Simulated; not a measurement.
Results of a calculation; reference values are marked as such.
Mn2.5+, 22.5 electrons, occupied as [Ar] 3d(up 2.5, down 2) (fractional occupations, a model configuration). Level of theory: scalar-relativistic Kohn-Sham, r2SCAN, spin-polarised, spherical densities, finite nucleus; meta-GGA in the generalised Kohn-Sham scheme; Fermi nuclear charge, rms radius 3.7057 fm (a radial shooting solver on a logarithmic mesh with Libxc functionals).

Unscreened Slater integrals over Kohn-Sham orbitals (eV). They are taken over the spin-up orbitals.

| integral | value |
|---|---|
| F0(3d,3d) | 23.162 |
| F2(3d,3d) | 10.761 |
| F4(3d,3d) | 6.7036 |
| F0(3d,3p) | 25.032 |
| F2(3d,3p) | 11.876 |
| G1(3d,3p) | 14.754 |
| G3(3d,3p) | 8.9374 |
| F0(3d,3s) | 25.633 |
| G2(3d,3s) | 11.220 |
| F0(3p,3p) | 27.408 |
| F2(3p,3p) | 13.762 |
| F0(3p,3s) | 28.119 |
| G1(3p,3s) | 18.686 |
| F0(3s,3s) | 28.897 |

Derived for the open shells (J is the average intra-shell exchange parameter used in DFT+U). 3d: Racah B = F2/49 - 5 F4/441 = 0.1436 eV, C = 35 F4/441 = 0.5320 eV, C/B = 3.70, F4/F2 = 0.623, J = (F2 + F4)/14 = 1.247 eV.

The run behind this took 0.09 s on one thread (processor not recorded).
